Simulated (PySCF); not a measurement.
**C$_{5}$H$_{13}$OPSi: full NMR table**

- Formula: C5H13OPSi
- SMILES: C[Si@H]1CC[P@H](=O)CC1
- InChI: InChI=1S/C5H13OPSi/c1-8-4-2-7(6)3-5-8/h7-8H,2-5H2,1H3
- Carbon signals: 3
- Proton signals: 7

Atoms are numbered as in `[CH3:1][Si@H:2]1[CH2:3][CH2:4][P@H:5](=[O:6])[CH2:7][CH2:8]1`; H(Xn) means a hydrogen on atom n. Ha(C3), Ha(C4), Ha(C7), Ha(C8) are cis to C1 on the ring; Hb(C3), Hb(C4), Hb(C7), Hb(C8) are trans to C1 on the ring.

PySCF calculation with geometry: PBE0-D3(BJ)/def2-SVP and shielding tensors at CAM-B3LYP/pcSseg-1 (GIAO); isolated molecule, averaged over atoms made equivalent by symmetry, fast rotation or ring inversion, no relativistic terms, single conformer.

References, each an isolated molecule treated in the same way: $^{1}$H, $^{13}$C, $^{29}$Si vs TMS; H3PO4 for $^{31}$P; H2O for $^{17}$O.

| carbon | δC, type | δH (multiplicity) | HMBC from (2–3 bonds) | span of the C tensor (ppm) |
| --- | --- | --- | --- | --- |
| C1 | -5.2, CH3 | 0.05 (d) | H(Si2), Hb(C3)/Hb(C8), Ha(C3)/Ha(C8) | 4 |
| C3/C8 | 7.4, CH2 | Hb(C3) 0.85 (m); Ha(C3) 0.39 (m) | H(P5), H(Si2), Ha(C4)/Ha(C7), Hb(C4)/Hb(C7), Hb(C3)/Hb(C8), Ha(C3)/Ha(C8), H(C1) | 15 |
| C4/C7 | 28.6, CH2 | Ha(C4) 2.01 (m); Hb(C4) 1.53 (m) | H(P5), H(Si2), Ha(C4)/Ha(C7), Hb(C4)/Hb(C7), Hb(C3)/Hb(C8), Ha(C3)/Ha(C8) | 33 |

Other nuclei:
| atoms | nucleus | environment | δ (ppm) | σ (ppm) |
| --- | --- | --- | --- | --- |
| H(P5) | $^{1}$H | hydrogen on a phosphorus bonded to 2 C, O, in a 6-membered ring | 6.65 | 24.68 |
| H(Si2) | $^{1}$H | hydrogen on a silicon bonded to 3 C, in a 6-membered ring | 3.96 | 27.36 |
| P5 | $^{31}$P | phosphorus bonded to 2 C, O, H, in a 6-membered ring | 3.8 | 295.4 |
| Si2 | $^{29}$Si | silicon bonded to 3 C, H, in a 6-membered ring | -15.9 | 359.4 |
| O6 | $^{17}$O | P=O oxygen | 107.8 | 230.7 |

δC 7.4: sp3 CH2 bonded to Si; an electropositive neighbour leaves it electron-rich and shielded. δC -5.2: methyl carbon bonded to Si; an electropositive neighbour leaves it electron-rich and shielded. δH 6.65: hydrogen on a phosphorus bonded to 2 C, O, in a 6-membered ring. δH 0.85, 0.39: hydrogen on an sp3 CH2 bonded to Si; an electropositive neighbour shields it, as in TMS itself. δH 0.05: hydrogen on a methyl carbon bonded to Si; an electropositive neighbour shields it, as in TMS itself.

Splittings by $^{31}$P in the carbon and heteronuclear signals aren't shown, as no couplings were computed. Shifts are as computed, not scaled to solution data. Of 1313 compounds with measured shifts, 239 miss one by over three times the rms of a fit or turn the order of signals round; such compounds aren't used in these exercises. Experimental scales use liquid or dissolved standards, which lie at an offset from isolated H2O (liquid H2O: subtract about 36 ppm) and H3PO4. No couplings were computed; multiplicities are counted from neighbouring protons, with m where these are inequivalent, close in shift, in a saturated or five-membered ring or joined by F or P, and br s for small geminal =CH2 splittings.

The CAM-B3LYP/pcSseg-1 NMR shielding run behind this (21 atoms in its input) took 98 s on one thread of Arm Neoverse N1, with a peak memory of 1.2 GiB. The host was shared with other jobs, which can slow a run.
